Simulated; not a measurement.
C2H7OSi (`[CH2][SiH](C)O`) radical. The species carries charge 0 and has multiplicity 2.

```tsv
atom	x (Å)	y (Å)	z (Å)
C1	-1.518	0.509	-0.622
Si2	-0.159	-0.588	-0.030
C3	1.462	0.330	-0.103
O4	-0.488	-1.167	1.484
H5	-1.343	1.436	-1.160
H6	-2.568	0.257	-0.496
H7	-0.083	-1.819	-0.863
H8	1.685	0.632	-1.130
H9	1.439	1.233	0.513
H10	2.280	-0.302	0.249
H11	-0.706	-0.521	2.158
```

Question: What are the harmonic wavenumbers in cm⁻¹ at PBE0-D4/def2-TZVP (finite differences of forces, unscaled)? (An estimate is asked.)

Answer: The calculation gave: 110, 159, 192, 212, 274, 287, 581, 638, 659, 720, 760, 789, 812, 891, 897, 923, 1275, 1393, 1447, 1449, 2207, 3045, 3126, 3136, 3137, 3229, 3922.

Question: Is this a minimum?

Answer: Yes, all 27 modes are real.

Question: Give the ideal-gas thermochemistry at 298.15 K and 1 bar (rigid rotor, harmonic oscillator; point group C1, symmetry number 1).

Answer: Zero-point energy 216.9 kJ/mol; H(298) − E = 238.2 kJ/mol; entropy 340.6 J/(mol·K), of which translation 162.7, rotation 106.1, vibration 66.0, electronic 5.8; G(298) − E = 136.7 kJ/mol.

Question: Rotational constants (cm⁻¹)?

Answer: 0.2074, 0.1921, 0.1159.

Wall times of runs on this molecule (11 atoms): PBE0-D4/def2-TZVP relaxation, 29 s; PBE0-D4/def2-TZVP vibrational analysis, 2.2 min. They ran on 4 threads of Arm Neoverse V1. The hosts were shared, so the times are rough. The program was a development build.
